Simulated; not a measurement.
**Nudged elastic band run: Cl4H4NW**

input.yaml

```yaml
crystal:
  periodic: [false, false, false]
  atoms:
    - { symbol: W, position_ang: [-0.060514, 0.296256, 0.346076] }
    - { symbol: H, position_ang: [-0.039908, -1.366021, 2.59449] }
    - { symbol: Cl, position_ang: [2.181395, 0.790329, 0.78528] }
    - { symbol: Cl, position_ang: [-0.3226, 2.264308, -0.82589] }
    - { symbol: Cl, position_ang: [-2.361423, 0.50674, 0.820458] }
    - { symbol: Cl, position_ang: [-0.184457, -2.054702, 0.194751] }
    - { symbol: H, position_ang: [0.570499, -0.131931, -1.157826] }
    - { symbol: "N", position_ang: [0.042744, -0.337413, 2.528322] }
    - { symbol: H, position_ang: [-0.751981, 0.076849, 3.039924] }
    - { symbol: H, position_ang: [0.926245, -0.044418, 2.974416] }
magnetization:
  spin_polarized: true
  initial_magnetization: 1
basis:
  gaussian: { orbitals: def2-SVP }
hamiltonian:
  xc: pbe
neb:
  order_check: false
  images: 7
  f_tol: 0.05
  max_iterations: 27
  final_atoms:
    - { symbol: W, position_ang: [0.06709727, 0.09547433, 0.18213334] }
    - { symbol: H, position_ang: [-0.93546107, 0.30087849, 2.99367915] }
    - { symbol: Cl, position_ang: [2.37581783, 0.27034729, 0.20875108] }
    - { symbol: Cl, position_ang: [-0.0386121, 2.40569039, 0.35445421] }
    - { symbol: Cl, position_ang: [-2.25467121, -0.06325197, 0.23834743] }
    - { symbol: Cl, position_ang: [0.19226281, -2.23172305, 0.21670765] }
    - { symbol: H, position_ang: [-0.01755853, 0.04927733, -1.52021188] }
    - { symbol: "N", position_ang: [-0.06338462, -0.10022241, 2.61855463] }
    - { symbol: H, position_ang: [-0.04305423, -1.09109319, 2.90306962] }
    - { symbol: H, position_ang: [0.71756385, 0.3646198, 3.10451578] }
  initial_path:
    images:
      - { positions_ang: [[-0.060514, 0.296256, 0.346076], [-0.039908, -1.366021, 2.59449], [2.181395, 0.790329, 0.78528], [-0.3226, 2.264308, -0.82589], [-2.361423, 0.50674, 0.820458], [-0.184457, -2.054702, 0.194751], [0.570499, -0.131931, -1.157826], [0.042744, -0.337413, 2.528322], [-0.751981, 0.076849, 3.039924], [0.926245, -0.044418, 2.974416]] }
      - { positions_ang: [[-0.04487771, 0.22978815, 0.25965963], [-0.03030847, -1.03016258, 2.43829125], [2.23397771, 0.59082798, 0.58988094], [-0.23195275, 2.30303531, -0.60323346], [-2.36798313, 0.39716607, 0.61462782], [-0.14732442, -2.13063851, 0.13008447], [0.42915496, -0.0797897, -1.2981107], [0.03106938, -0.26784894, 2.72854177], [-0.6922639, -0.1517713, 3.23932746], [0.82050832, 0.1393905, 3.20093183]] }
      - { positions_ang: [[-0.02924142, 0.16332031, 0.17324326], [-0.02070895, -0.69430416, 2.28209251], [2.28656043, 0.39132697, 0.39448188], [-0.1413055, 2.34176263, -0.38057693], [-2.37454327, 0.28759214, 0.40879764], [-0.11019184, -2.20657502, 0.06541794], [0.28781092, -0.0276484, -1.43839539], [0.01939476, -0.19828488, 2.92876153], [-0.63254679, -0.3803916, 3.43873091], [0.71477165, 0.32319901, 3.42744766]] }
      - { positions_ang: [[-0.01360513, 0.09685246, 0.08682689], [-0.01110942, -0.35844573, 2.12589376], [2.33914314, 0.19182595, 0.19908281], [-0.05065825, 2.38048994, -0.15792039], [-2.3811034, 0.17801822, 0.20296746], [-0.07305926, -2.28251153, 0.00075141], [0.14646688, 0.02449291, -1.57868009], [0.00772014, -0.12872082, 3.1289813], [-0.57282969, -0.6090119, 3.63813437], [0.60903497, 0.50700751, 3.65396348]] }
      - { positions_ang: [[0.00203116, 0.03038461, 0.00041051], [-0.00150989, -0.02258731, 1.96969501], [2.39172586, -0.00767507, 0.00368375], [0.039989, 2.41921726, 0.06473615], [-2.38766354, 0.06844429, -0.00286272], [-0.03592668, -2.35844804, -0.06391512], [0.00512284, 0.07663421, -1.71896478], [-0.00395447, -0.05915676, 3.32920106], [-0.51311258, -0.8376322, 3.83753782], [0.5032983, 0.69081602, 3.88047931]] }
      - { positions_ang: [[0.01829769, 0.04665704, 0.04584122], [-0.23499769, 0.05827914, 2.22569105], [2.38774885, 0.06183052, 0.05495058], [0.02033873, 2.41583554, 0.13716566], [-2.35441545, 0.03552022, 0.05743981], [0.02112069, -2.32676679, 0.00624057], [-0.0005475, 0.06979499, -1.66927656], [-0.01881201, -0.06942317, 3.15153945], [-0.39559799, -0.90099745, 3.60392077], [0.55686469, 0.60926696, 3.68648843]] }
      - { positions_ang: [[0.03456422, 0.06292947, 0.09127193], [-0.46848548, 0.13914559, 2.48168708], [2.38377184, 0.13133611, 0.10621742], [0.00068845, 2.41245382, 0.20959518], [-2.32116737, 0.00259616, 0.11774235], [0.07816807, -2.29508554, 0.07639627], [-0.00621784, 0.06295577, -1.61958833], [-0.03366955, -0.07968959, 2.97387784], [-0.2780834, -0.9643627, 3.37030372], [0.61043108, 0.52771791, 3.49249754]] }
      - { positions_ang: [[0.05083074, 0.0792019, 0.13670264], [-0.70197328, 0.22001204, 2.73768312], [2.37979483, 0.2008417, 0.15748425], [-0.01896183, 2.40907211, 0.28202469], [-2.28791929, -0.03032791, 0.17804489], [0.13521544, -2.2634043, 0.14655196], [-0.01188819, 0.05611655, -1.56990011], [-0.04852709, -0.089956, 2.79621624], [-0.16056882, -1.02772794, 3.13668667], [0.66399746, 0.44616885, 3.29850666]] }
      - { positions_ang: [[0.06709727, 0.09547433, 0.18213334], [-0.93546107, 0.30087849, 2.99367915], [2.37581783, 0.27034729, 0.20875108], [-0.0386121, 2.40569039, 0.35445421], [-2.25467121, -0.06325197, 0.23834743], [0.19226281, -2.23172305, 0.21670765], [-0.01755853, 0.04927733, -1.52021188], [-0.06338462, -0.10022241, 2.61855463], [-0.04305423, -1.09109319, 2.90306962], [0.71756385, 0.3646198, 3.10451578]] }
```

Run as:

```bash
$ dft run input.yaml --threads 4 --pin off --max-ram 5120MiB --backend cpu --events-out ev --progress --plain --runs-dir out
```

Output, in part (warnings, iteration lines):

```
NEB end point (image 0): max|allowed force component| = 2.280e-2 eV/Å (the criterion of neb.relax_end_points is 1.000e-2)
NEB end point (image 8): max|allowed force component| = 1.564e-2 eV/Å (the criterion of neb.relax_end_points is 1.000e-2)
NEB iter   1: max|band force component| = 3.447e1 eV/Å  barrier→ = 6.4785 eV  barrier← = 6.3034 eV  Δτ_max = 0.2000 Å  (2995 SCF iters)
NEB iter   2: max|band force component| = 3.548e0 eV/Å  barrier→ = 1.9536 eV  barrier← = 1.7785 eV  Δτ_max = 0.2000 Å  (785 SCF iters)
NEB iter   3: max|band force component| = 9.105e0 eV/Å  barrier→ = 2.0736 eV  barrier← = 1.8985 eV  Δτ_max = 0.2000 Å  (795 SCF iters)
NEB iter   4: max|band force component| = 5.555e0 eV/Å  barrier→ = 1.6018 eV  barrier← = 1.4267 eV  Δτ_max = 0.2000 Å  (706 SCF iters)
NEB iter   5: max|band force component| = 1.906e0 eV/Å  barrier→ = 1.2927 eV  barrier← = 1.1176 eV  Δτ_max = 0.1967 Å  (688 SCF iters)
NEB iter   6: max|band force component| = 2.160e0 eV/Å  barrier→ = 1.2890 eV  barrier← = 1.1139 eV  Δτ_max = 0.1000 Å  (729 SCF iters)
NEB iter   7: max|band force component| = 9.712e-1 eV/Å  barrier→ = 1.2718 eV  barrier← = 1.0967 eV  Δτ_max = 0.1006 Å  (688 SCF iters)
NEB iter   8: max|band force component| = 6.299e-1 eV/Å  barrier→ = 1.2250 eV  barrier← = 1.0499 eV  Δτ_max = 0.1012 Å  (636 SCF iters)
NEB iter   9: max|band force component| = 6.211e-1 eV/Å  barrier→ = 1.1710 eV  barrier← = 0.9959 eV  Δτ_max = 0.1025 Å  (656 SCF iters)
NEB iter  10: max|band force component| = 3.701e-1 eV/Å  barrier→ = 1.1186 eV  barrier← = 0.9435 eV  CI = image 5  Δτ_max = 0.1015 Å  (716 SCF iters)
NEB iter  11: max|band force component| = 3.535e-1 eV/Å  barrier→ = 1.1025 eV  barrier← = 0.9274 eV  CI = image 4  Δτ_max = 0.0999 Å  (492 SCF iters)
NEB iter  12: max|band force component| = 4.760e-1 eV/Å  barrier→ = 1.1239 eV  barrier← = 0.9488 eV  CI = image 4  Δτ_max = 0.0501 Å  (428 SCF iters)
NEB iter  13: max|band force component| = 3.070e-1 eV/Å  barrier→ = 1.1353 eV  barrier← = 0.9602 eV  CI = image 4  Δτ_max = 0.0500 Å  (393 SCF iters)
NEB iter  14: max|band force component| = 2.517e-1 eV/Å  barrier→ = 1.1434 eV  barrier← = 0.9683 eV  CI = image 4  Δτ_max = 0.1015 Å  (391 SCF iters)
NEB iter  15: max|band force component| = 2.127e-1 eV/Å  barrier→ = 1.1548 eV  barrier← = 0.9796 eV  CI = image 4  Δτ_max = 0.1008 Å  (408 SCF iters)
NEB iter  16: max|band force component| = 3.507e-1 eV/Å  barrier→ = 1.1578 eV  barrier← = 0.9827 eV  CI = image 4  Δτ_max = 0.0501 Å  (403 SCF iters)
NEB iter  17: max|band force component| = 1.828e-1 eV/Å  barrier→ = 1.1555 eV  barrier← = 0.9804 eV  CI = image 4  Δτ_max = 0.0500 Å  (400 SCF iters)
NEB iter  18: max|band force component| = 1.662e-1 eV/Å  barrier→ = 1.1516 eV  barrier← = 0.9765 eV  CI = image 4  Δτ_max = 0.0500 Å  (389 SCF iters)
NEB iter  19: max|band force component| = 1.651e-1 eV/Å  barrier→ = 1.1483 eV  barrier← = 0.9732 eV  CI = image 4  Δτ_max = 0.0501 Å  (396 SCF iters)
NEB iter  20: max|band force component| = 1.623e-1 eV/Å  barrier→ = 1.1452 eV  barrier← = 0.9701 eV  CI = image 4  Δτ_max = 0.0501 Å  (395 SCF iters)
NEB iter  21: max|band force component| = 1.607e-1 eV/Å  barrier→ = 1.1425 eV  barrier← = 0.9674 eV  CI = image 4  Δτ_max = 0.0502 Å  (396 SCF iters)
NEB iter  22: max|band force component| = 1.612e-1 eV/Å  barrier→ = 1.1402 eV  barrier← = 0.9651 eV  CI = image 4  Δτ_max = 0.0499 Å  (392 SCF iters)
NEB iter  23: max|band force component| = 1.632e-1 eV/Å  barrier→ = 1.1379 eV  barrier← = 0.9628 eV  CI = image 4  Δτ_max = 0.0994 Å  (373 SCF iters)
NEB iter  24: max|band force component| = 1.658e-1 eV/Å  barrier→ = 1.1338 eV  barrier← = 0.9587 eV  CI = image 4  Δτ_max = 0.0992 Å  (376 SCF iters)
NEB iter  25: max|band force component| = 1.610e-1 eV/Å  barrier→ = 1.1277 eV  barrier← = 0.9526 eV  CI = image 4  Δτ_max = 0.0991 Å  (378 SCF iters)
NEB iter  26: max|band force component| = 1.796e-1 eV/Å  barrier→ = 1.1163 eV  barrier← = 0.9412 eV  CI = image 4  Δτ_max = 0.0500 Å  (390 SCF iters)
NEB iter  27: max|band force component| = 1.750e-1 eV/Å  barrier→ = 1.1094 eV  barrier← = 0.9343 eV  CI = image 4  Δτ_max = 0.0500 Å  (370 SCF iters)
Error: NEB band did not converge after 27 iterations: max|band force component| = 1.75e-1 eV/Å (threshold 5.0e-2); raise `neb.max_iterations` in a new run, which can start from the last band evaluated (`neb.initial_path`, with `crystal.atoms` and `neb.final_atoms` set to its first and last images), …
```

The run ended unconverged. The band didn't meet its force threshold, so its energies are provisional: the largest band force was still 0.18 eV/Å, and over the last iterations the top moved between 1.11 and 1.13 eV.

Final band:

```csv
image,path coordinate (Å),energy (eV)
0,0.00,0.00
1,1.07,0.12
2,2.15,0.65
3,3.22,0.99
4,4.30,1.11
5,5.21,0.95
6,6.13,0.68
7,7.04,0.24
8,7.96,0.18
```

The run took 23 min on 4 threads of Arm Neoverse V1 (shared host), peak memory 0.48 GiB.
